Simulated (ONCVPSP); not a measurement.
# u(r) = r·R(r): atom against pseudo-atom (Fr (Z = 87))

Columns: radius, all-electron u(r) and pseudo u(r) of the 6p shell (level -12.21 eV) of francium in the configuration [Xe] 4f14 5d10 6s2 6p6 7s1; PBE, scalar-relativistic, ONCV scheme, ONCVPSP 4.0.1.

```json
{"r (bohr)": "0.152", "all-electron": "-0.1151", "pseudo": "0.0108"}
{"r (bohr)": "0.305", "all-electron": "0.2501", "pseudo": "0.0425"}
{"r (bohr)": "0.458", "all-electron": "-0.0823", "pseudo": "0.0930"}
{"r (bohr)": "0.610", "all-electron": "-0.3613", "pseudo": "0.1588"}
{"r (bohr)": "0.762", "all-electron": "-0.3510", "pseudo": "0.2367"}
{"r (bohr)": "0.915", "all-electron": "-0.1539", "pseudo": "0.3233"}
{"r (bohr)": "1.068", "all-electron": "0.1010", "pseudo": "0.4131"}
{"r (bohr)": "1.220", "all-electron": "0.3354", "pseudo": "0.4998"}
{"r (bohr)": "1.372", "all-electron": "0.5201", "pseudo": "0.5783"}
{"r (bohr)": "1.525", "all-electron": "0.6500", "pseudo": "0.6442"}
{"r (bohr)": "1.678", "all-electron": "0.7292", "pseudo": "0.6939"}
{"r (bohr)": "1.830", "all-electron": "0.7666", "pseudo": "0.7260"}
{"r (bohr)": "1.982", "all-electron": "0.7724", "pseudo": "0.7406"}
{"r (bohr)": "2.135", "all-electron": "0.7552", "pseudo": "0.7373"}
{"r (bohr)": "2.288", "all-electron": "0.7220", "pseudo": "0.7159"}
{"r (bohr)": "2.440", "all-electron": "0.6790", "pseudo": "0.6783"}
{"r (bohr)": "2.592", "all-electron": "0.6304", "pseudo": "0.6303"}
{"r (bohr)": "2.745", "all-electron": "0.5789", "pseudo": "0.5789"}
{"r (bohr)": "2.898", "all-electron": "0.5273", "pseudo": "0.5272"}
{"r (bohr)": "3.050", "all-electron": "0.4774", "pseudo": "0.4773"}
{"r (bohr)": "3.202", "all-electron": "0.4299", "pseudo": "0.4299"}
{"r (bohr)": "3.355", "all-electron": "0.3852", "pseudo": "0.3851"}
{"r (bohr)": "3.508", "all-electron": "0.3438", "pseudo": "0.3438"}
{"r (bohr)": "3.660", "all-electron": "0.3063", "pseudo": "0.3062"}
{"r (bohr)": "3.812", "all-electron": "0.2721", "pseudo": "0.2721"}
{"r (bohr)": "3.965", "all-electron": "0.2411", "pseudo": "0.2410"}
```

How many radial nodes do the two functions have?

The all-electron 6p function has n − l − 1 = 4 (the table is too coarse to show those close to the nucleus); the pseudo-wave has 0, since the states of the same l below it are removed with the core.

At about which radius was the pseudo-wave matched?

2.55 bohr, where the columns begin to agree (steps of 0.15 bohr).

Where does each function peak?

Outermost all-electron maximum near 1.98 bohr, pseudo maximum near 1.98 bohr (to the table’s step).

Is the pseudo-wave norm-conserving?

Yes: the ONCV scheme keeps the norm inside the radius equal to the all-electron one, which fixes the energy derivative of the logarithmic derivative at the level.

The ONCVPSP run behind this took 4.1 s of wall time on one thread (processor not recorded).
